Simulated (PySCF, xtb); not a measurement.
B(H)(F)2(NH3) (BF2H4N), SMILES FBF.N (of its parts, which are bonded in the computed structure), neutral, multiplicity 1.

The structure is a stationary point at r2SCAN-D4/def2-SVP.

Level of theory: C-PCM-M06-2X/def2-SVP run with PySCF 2.14.0.

The values are the electrostatic part of the solvation free energy, E(continuum) − E(gas) at the gas-phase geometry, in a cavity of scaled van der Waals radii (PySCF's table); cavitation and dispersion terms are not included. In vacuum the orbital gap is 10.98 eV. The dipole moment in vacuum is 5.99 D.

Computed values in water (ε = 78.36), 1-octanol (ε = 9.86), dimethylsulfoxide (ε = 46.83):
```csv
solvent,ε,ΔG(elec) (kcal/mol),dipole (D),gap (eV)
water,78.36,-15.5,6.89,12.48
1-octanol,9.86,-14.0,6.80,12.34
dimethylsulfoxide,46.83,-15.4,6.88,12.47
```

For comparison, GFN2-xTB/ALPB(water) (xtb, at the GFN2-xTB geometry, all terms of that model) gives -17.0 kcal/mol.
